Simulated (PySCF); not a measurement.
NICS in rings of unrelated molecules.

NICS = −σ at a ghost point: NICS(0) at the centroid of the ring atoms, NICS(1) 1 Å to either side along the normal of their mean plane, zz for the tensor component along that normal. Level: GIAO PBE0/pcSseg-1 (PySCF, non-relativistic, gas phase) on the PBE0-D3(BJ)/def2-SVP geometries, one conformer each. Atom numbers follow the mapped SMILES.

Task: Order these rings by mean NICS(1)zz, lowest (most negative) first (ppm).
A. ring C3–C4–C5–C6 in `[CH3:1][NH2+:2][CH:3]1[CH2:4][CH2:5][CH2:6]1` (charge +1)
B. ring C3–C4–C5–C6–C7–C8 in `[CH3:1][O:2][c:3]1[cH:4][cH:5][cH:6][c:7]2[c:8]1[CH2:9][CH2:10]2`
C. ring C6–C7–C8–C9–O10 in `[CH2:1]=[CH:2]/[CH:3]=[C:4](\[CH3:5])[c:6]1[cH:7][cH:8][cH:9][o:10]1`
D. ring C4–C5–C6–C9–C10 in `[CH3:1][C:2]#[C:3][C:4]1=[CH:5][C:6]([O:7][CH3:8])=[CH:9][CH2:10]1`

Result: B (-26.6), C (-23.6), D (-9.2), A (1.9).

```tsv
SMILES	ring	NICS(0)	NICS(1)	NICS(1)zz	HOMA	rms pucker (Å)	ring atoms with four or more neighbours
COc1cccc2c1CC2	6-membered carbocycle; formal bonds all aromatic	-10.1	-11.1	-26.6	0.97	0.00	0
C=C/C=C(\C)c1ccco1	5-membered ring with O; formal bonds all aromatic	-10.8	-9.6	-23.6	0.42	0.00	0
CC#CC1=CC(OC)=CC1	5-membered carbocycle; formal bonds 2 double, 3 single	-5.2	-5.5	-9.2	–	0.00	1
C[NH2+]C1CCC1	4-membered carbocycle; formal bonds all single	-3.8	-2.3	1.9	–	0.14	4
```

NICS(0) gives another order. The isotropic NICS(1) gives the same order. HOMA uses Krygowski's 1993 parameters; it is left out where a ring has a four-coordinate atom, a triple bond, no multiple bond or a kind of bond without parameters. NICS(1) and NICS(1)zz are means over the two faces.

Run times: 4 timed runs behind this (PBE0/pcSseg-1 NMR shielding; inputs of 18 to 20 atoms) took 16 to 64 s of wall time each, on one thread of Intel Xeon Platinum 8559C (where recorded). Some machines were shared with other jobs, which can slow a run.
